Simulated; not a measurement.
Results of a calculation; reference values are marked as such.
Orbital eigenvalues (eV) of neutral curium, [Rn] 5f7 6d1 7s2, at several levels of relativity; Dirac values are averaged over j with weights 2j + 1. Spin-unpolarised spherical Kohn-Sham, PBE, point nucleus unless stated (finite: rms radius 5.8153 fm), a radial shooting solver on a logarithmic mesh with Libxc functionals. A level marked "c x" has the speed of light scaled by that factor and shares open shells by 2j + 1; other Dirac levels either fill j = l - 1/2 first or share by 2j + 1.

shell  non-rel.  scalar-rel., finite nucleus  Dirac, low j first  Dirac, c x 1.25  change of magnitude, last against first (%)
4s      -1266.7                      -1639.1             -1633.8          -1471.7                                       +16.19
4p      -1128.6                      -1240.5             -1262.3          -1206.3                                        +6.88
4d      -870.72                      -862.36             -857.67          -864.37                                        -0.73
4f      -511.71                      -470.42             -466.74          -484.60                                        -5.30
5s      -278.45                      -373.47             -371.53          -330.46                                       +18.68
5p      -223.49                      -247.55             -252.59          -240.53                                        +7.63
5d      -126.60                      -121.08             -119.67          -122.92                                        -2.91
6s      -39.549                      -55.889             -55.288          -48.116                                       +21.66
6p      -24.277                      -25.969             -26.772          -25.689                                        +5.81
5f      -14.846                      -6.8236             -6.1053          -9.5843                                       -35.44
6d      -3.6597                      -2.0164             -1.8992          -2.6116                                       -28.64
7s      -3.5601                      -4.5164             -4.4468          -4.0468                                       +13.67

Timing: 4 timed runs behind this took 0.15 to 0.24 s of wall time each, on one thread (processor not recorded).
